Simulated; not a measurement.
## Molecular dynamics of C2H9NOSi

input.yaml

```yaml
crystal:
  periodic: [false, false, false]
  atoms:
    - { symbol: Si, position_ang: [0.7568, -0.97, 0.3382] }
    - { symbol: O, position_ang: [-0.9097, -2.1188, 0.7112] }
    - { symbol: "N", position_ang: [0.1678, 0.3455, -0.5023] }
    - { symbol: C, position_ang: [0.6819, 1.5752, -1.0256] }
    - { symbol: C, position_ang: [-0.9582, 0.3866, 0.4067] }
    - { symbol: H, position_ang: [-1.3582, -0.909, 0.7003] }
    - { symbol: H, position_ang: [1.5072, -1.8673, -0.5272] }
    - { symbol: H, position_ang: [1.2674, -0.8733, 1.7022] }
    - { symbol: H, position_ang: [-0.9535, -3.0707, 0.5479] }
    - { symbol: H, position_ang: [0.914, 2.2983, -0.2334] }
    - { symbol: H, position_ang: [-0.0652, 2.0261, -1.6865] }
    - { symbol: H, position_ang: [1.5873, 1.3762, -1.5949] }
    - { symbol: H, position_ang: [-0.7986, 1.0223, 1.2827] }
    - { symbol: H, position_ang: [-1.839, 0.7789, -0.1195] }
magnetization:
  spin_polarized: true
basis:
  gaussian: { orbitals: STO-3G }
hamiltonian:
  xc: r2scan
md:
  timestep: 0.5
  n_steps: 150
  ensemble: nve
  temperature: 300.0
  initial_velocities: maxwell_boltzmann
  seed: 563749
```

Command:

```bash
$ dft run input.yaml --threads 1 --pin off --max-ram 2048MiB --backend cpu --events-out ev --progress --plain --runs-dir out
```

It starts from a rough guess of a transition structure, not a stationary point.

Output, in part (warnings, one step line in 4):

```
md step     0: t =     0.00 fs  T =   300.0 K  F+E_penalty+E_count = -13463.66411930 eV  E_kin = 0.465336 eV  conserved = -13463.19878331 eV  (27 SCF iters)
md step     4: t =     2.00 fs  T =   625.3 K  F+E_penalty+E_count = -13464.17202142 eV  E_kin = 0.969848 eV  conserved = -13463.20217357 eV  (29 SCF iters)
md step     8: t =     4.00 fs  T =   804.7 K  F+E_penalty+E_count = -13464.45543827 eV  E_kin = 1.248228 eV  conserved = -13463.20720992 eV  (29 SCF iters)
md step    12: t =     6.00 fs  T =   906.5 K  F+E_penalty+E_count = -13464.60373712 eV  E_kin = 1.406154 eV  conserved = -13463.19758345 eV  (29 SCF iters)
md step    16: t =     8.00 fs  T =  1480.3 K  F+E_penalty+E_count = -13465.50384363 eV  E_kin = 2.296195 eV  conserved = -13463.20764840 eV  (28 SCF iters)
md step    20: t =    10.00 fs  T =  1460.4 K  F+E_penalty+E_count = -13465.46669624 eV  E_kin = 2.265322 eV  conserved = -13463.20137396 eV  (28 SCF iters)
md step    24: t =    12.00 fs  T =  1565.0 K  F+E_penalty+E_count = -13465.62755598 eV  E_kin = 2.427427 eV  conserved = -13463.20012926 eV  (29 SCF iters)
md step    28: t =    14.00 fs  T =  1825.0 K  F+E_penalty+E_count = -13466.04094867 eV  E_kin = 2.830851 eV  conserved = -13463.21009792 eV  (29 SCF iters)
md step    32: t =    16.00 fs  T =  1514.4 K  F+E_penalty+E_count = -13465.54368385 eV  E_kin = 2.349043 eV  conserved = -13463.19464049 eV  (29 SCF iters)
md step    36: t =    18.00 fs  T =  1757.7 K  F+E_penalty+E_count = -13465.93502127 eV  E_kin = 2.726471 eV  conserved = -13463.20855039 eV  (29 SCF iters)
md step    40: t =    20.00 fs  T =  1544.3 K  F+E_penalty+E_count = -13465.59799835 eV  E_kin = 2.395345 eV  conserved = -13463.20265338 eV  (28 SCF iters)
md step    44: t =    22.00 fs  T =  1401.8 K  F+E_penalty+E_count = -13465.37253530 eV  E_kin = 2.174311 eV  conserved = -13463.19822421 eV  (28 SCF iters)
md step    48: t =    24.00 fs  T =  1788.3 K  F+E_penalty+E_count = -13465.98306439 eV  E_kin = 2.773857 eV  conserved = -13463.20920713 eV  (28 SCF iters)
md step    52: t =    26.00 fs  T =  1622.2 K  F+E_penalty+E_count = -13465.71234734 eV  E_kin = 2.516292 eV  conserved = -13463.19605566 eV  (28 SCF iters)
md step    56: t =    28.00 fs  T =  1921.6 K  F+E_penalty+E_count = -13466.19147658 eV  E_kin = 2.980566 eV  conserved = -13463.21091012 eV  (28 SCF iters)
md step    60: t =    30.00 fs  T =  1739.7 K  F+E_penalty+E_count = -13465.89936920 eV  E_kin = 2.698503 eV  conserved = -13463.20086635 eV  (28 SCF iters)
md step    64: t =    32.00 fs  T =  1673.4 K  F+E_penalty+E_count = -13465.79567757 eV  E_kin = 2.595652 eV  conserved = -13463.20002579 eV  (29 SCF iters)
md step    68: t =    34.00 fs  T =  1918.6 K  F+E_penalty+E_count = -13466.18499825 eV  E_kin = 2.975967 eV  conserved = -13463.20903109 eV  (29 SCF iters)
md step    72: t =    36.00 fs  T =  1561.6 K  F+E_penalty+E_count = -13465.61915992 eV  E_kin = 2.422268 eV  conserved = -13463.19689167 eV  (29 SCF iters)
md step    76: t =    38.00 fs  T =  1558.5 K  F+E_penalty+E_count = -13465.62809563 eV  E_kin = 2.417461 eV  conserved = -13463.21063441 eV  (29 SCF iters)
md step    80: t =    40.00 fs  T =  1171.4 K  F+E_penalty+E_count = -13465.01590512 eV  E_kin = 1.817008 eV  conserved = -13463.19889749 eV  (30 SCF iters)
md step    84: t =    42.00 fs  T =  1160.2 K  F+E_penalty+E_count = -13465.00158097 eV  E_kin = 1.799594 eV  conserved = -13463.20198686 eV  (30 SCF iters)
md step    88: t =    44.00 fs  T =  1285.9 K  F+E_penalty+E_count = -13465.20016470 eV  E_kin = 1.994613 eV  conserved = -13463.20555124 eV  (30 SCF iters)
md step    92: t =    46.00 fs  T =  1192.7 K  F+E_penalty+E_count = -13465.05031643 eV  E_kin = 1.850011 eV  conserved = -13463.20030565 eV  (30 SCF iters)
md step    96: t =    48.00 fs  T =  1194.1 K  F+E_penalty+E_count = -13465.06102133 eV  E_kin = 1.852228 eV  conserved = -13463.20879355 eV  (28 SCF iters)
md step   100: t =    50.00 fs  T =   934.8 K  F+E_penalty+E_count = -13464.64816021 eV  E_kin = 1.449928 eV  conserved = -13463.19823260 eV  (28 SCF iters)
md step   103: t =    51.50 fs  T =  1137.8 K  F+E_penalty+E_count = -13464.96980742 eV  E_kin = 1.764915 eV  conserved = -13463.20489194 eV  (28 SCF iters)
Error: SIGTERM received: run cancelled behind 824 evaluations of the mean field
```

The calculation hadn't finished when its time ran out. The conserved energy stayed within 0.93 meV per atom of its start (net change -0.44 meV per atom), so the integration is sound. The system heated up, since it started high on the potential surface and ran downhill. The run was cut off by its time limit. A run of 0.051 ps of so small a system gives no equilibrium averages. The orbitals stay closed-shell, which can raise the energy where a bond breaks towards radicals; this wasn't checked here. Limits of this set-up: minimal basis.

The step under study would form O2–H6, Si1–C5 and break Si1–O2, C5–H6. These pairs go: O2–H6 1.29 → 3.90 Å, Si1–C5 2.19 → 3.15 Å, Si1–O2 2.06 → 1.75 Å, C5–H6 1.39 → 1.24 Å. In the last frame they stand as before the step (other bonds may differ from the relaxed reactants and products). It ends as one piece, C2H9NOSi. Pairs count as bonded within 1.25 times the sum of covalent radii (0.12 Å more for H–H).

Last frame:

```xyz
14
Properties=species:S:1:pos:R:3
Si 0.778 -1.089 0.341
O -0.338 -2.409 0.590
N -0.304 0.243 -0.187
C 0.778 1.155 -0.910
C -1.317 1.256 0.215
H -2.479 0.847 0.341
H 1.530 -0.957 -0.875
H 1.961 -0.986 1.217
H -1.353 -2.214 0.378
H 1.052 1.950 -0.241
H 0.322 1.647 -1.785
H 1.702 0.685 -1.249
H -1.129 1.756 1.194
H -1.326 2.047 -0.531
```

Time of the run: 24 min on 1 CPU thread of a shared host.
